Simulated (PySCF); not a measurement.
The aim was a calculation of H$_{5}$OSi$_{2}$, doublet, geometry from GFN2-xTB with MP2/6-31G (PySCF).

Input for PySCF:
```python
from pyscf import gto, scf, mp

mol = gto.M(
    atom='''
Si
O  1 1.623819
Si 2 1.617477 1 160.996528
H  1 1.456075 2 108.163928 3 -63.024767
H  1 1.456054 4 115.786657 2 -121.356211
H  3 1.462615 2 107.917761 1 -51.188750
H  3 1.461923 6 111.236344 2 -117.503556
H  3 1.459734 7 112.767355 6 127.412077
''',
    basis='6-31g',
    charge=0,
    spin=3,
    verbose=4,
)

mf = scf.UHF(mol)
mf.kernel()

pt = mp.MP2(mf)
pt.kernel()
print('E(MP2) = %.10f' % pt.e_tot)
```

The log (banner, timings and long lists left out):

```
PySCF version 2.14.0

[INPUT] verbose = 4
[INPUT] num. atoms = 8
[INPUT] num. electrons = 41
[INPUT] charge = 0
[INPUT] spin (= nelec alpha-beta = 2S) = 3
[INPUT] symmetry False subgroup None
[INPUT] Mole.unit = angstrom
[INPUT] Symbol           X                Y                Z      unit          X                Y                Z       unit  Magmom
[INPUT]  1 Si     0.000000000000   0.000000000000   0.000000000000 AA    0.000000000000   0.000000000000   0.000000000000 Bohr   0.0
[INPUT]  2 O      1.623819000000   0.000000000000   0.000000000000 AA    3.068573185865   0.000000000000   0.000000000000 Bohr   0.0
[INPUT]  3 Si     3.153141635539   0.000000000000   0.526691676369 AA    5.958574123132   0.000000000000   0.995303020426 Bohr   0.0
[INPUT]  4 H     -0.453912128792  -1.232993710096   0.627570470804 AA   -0.857769608034  -2.330020425392   1.185936313684 Bohr   0.0
[INPUT]  5 H     -0.450764912320   1.233752281251   0.628298936212 AA   -0.851822230849   2.331453917122   1.187312913795 Bohr   0.0
[INPUT]  6 H      3.294568755501   1.084415344021   1.497919955209 AA    6.225832646446   2.049248005475   2.830658471865 Bohr   0.0
[INPUT]  7 H      3.400900611217  -1.300988355379   1.145774584443 AA    6.426770732067  -2.458511682914   2.165200165084 Bohr   0.0
[INPUT]  8 H      3.956639785863   0.217158304060  -0.672498193568 AA    7.476965568839   0.410369720348  -1.270837405108 Bohr   0.0

nuclear repulsion = 150.732151933746
number of shells = 29
number of NR pGTOs = 134
number of NR cGTOs = 45
basis = 6-31g
ecp = {}

******** <class 'pyscf.scf.uhf.UHF'> ********
method = UHF
initial guess = minao
damping factor = 0
level_shift factor = 0
DIIS = <class 'pyscf.scf.diis.CDIIS'>
diis_start_cycle = 1
diis_space = 8
diis_damp = 0
SCF conv_tol = 1e-09
SCF conv_tol_grad = None
SCF max_cycles = 50
direct_scf = True
direct_scf_tol = 1e-13
number electrons alpha = 22  beta = 19
Set gradient conv threshold to 3.16228e-05
init E= -655.566008450572

cycle= 1 E= -655.096458629942  delta_E= 0.47  |g|= 0.338  |ddm|= 2.49

cycle= 2 E= -655.151034307932  delta_E= -0.0546  |g|= 0.324  |ddm|= 0.675

cycle= 3 E= -655.194173916927  delta_E= -0.0431  |g|= 0.0745  |ddm|= 0.319

cycle= 4 E= -655.211694959616  delta_E= -0.0175  |g|= 0.0625  |ddm|= 0.199
cycle= 5 E= -655.227215897771  delta_E= -0.0155  |g|= 0.0299  |ddm|= 0.297
cycle= 6 E= -655.231610342465  delta_E= -0.00439  |g|= 0.0143  |ddm|= 0.226
cycle= 7 E= -655.232553734033  delta_E= -0.000943  |g|= 0.00622  |ddm|= 0.161
cycle= 8 E= -655.2327662596  delta_E= -0.000213  |g|= 0.00249  |ddm|= 0.115
cycle= 9 E= -655.232792565977  delta_E= -2.63e-05  |g|= 0.00183  |ddm|= 0.0372
cycle= 10 E= -655.232809561439  delta_E= -1.7e-05  |g|= 0.00169  |ddm|= 0.0413
cycle= 11 E= -655.232817321603  delta_E= -7.76e-06  |g|= 0.000498  |ddm|= 0.0229
cycle= 12 E= -655.23281890359  delta_E= -1.58e-06  |g|= 0.000183  |ddm|= 0.0154
cycle= 13 E= -655.232819050286  delta_E= -1.47e-07  |g|= 0.000129  |ddm|= 0.0032
cycle= 14 E= -655.23281913345  delta_E= -8.32e-08  |g|= 0.000118  |ddm|= 0.00073
cycle= 15 E= -655.232819245235  delta_E= -1.12e-07  |g|= 0.000111  |ddm|= 0.000791
cycle= 16 E= -655.232819458378  delta_E= -2.13e-07  |g|= 9.91e-05  |ddm|= 0.00115
cycle= 17 E= -655.232819998136  delta_E= -5.4e-07  |g|= 5.74e-05  |ddm|= 0.00401
cycle= 18 E= -655.232820166435  delta_E= -1.68e-07  |g|= 2.02e-05  |ddm|= 0.00314
cycle= 19 E= -655.232820173577  delta_E= -7.14e-09  |g|= 9.28e-06  |ddm|= 0.000725
cycle= 20 E= -655.232820174201  delta_E= -6.24e-10  |g|= 4.12e-06  |ddm|= 0.000191
Extra cycle  E= -655.23282017424  delta_E= -3.85e-11  |g|= 3.06e-06  |ddm|= 1.29e-05
converged SCF energy = -655.23282017424  <S^2> = 3.7580325  2S+1 = 4.0040143

******** <class 'pyscf.mp.ump2.UMP2'> ********
nocc = (np.int64(22), np.int64(19)), nmo = (45, 45)
E(UMP2) = -655.43087965078  E_corr = -0.198059476540334
E(SCS-UMP2) = -655.434642154143  E_corr = -0.20182197990314
E_corr(same-spin) = -0.0413646830137626
E_corr(oppo-spin) = -0.156694793526571
E(MP2) = -655.4308796508
```

### Question
Diagnose this run.

### Answer
The spin was typed as 3, another state of the same parity. The run ends without an error, but with the wrong result: -655.43088 Eh against -655.71967 Eh for the correct input (181.2 kcal/mol). Signs: electrons (alpha, beta) 22, 19 in place of 21, 20; <S^2> 3.76 in place of 0.75; MP2 correlation energy -0.1981 Eh in place of -0.2229 Eh. Mend: spin=1.
```diff
     charge=0,
-    spin=3,
+    spin=1,
 )
```
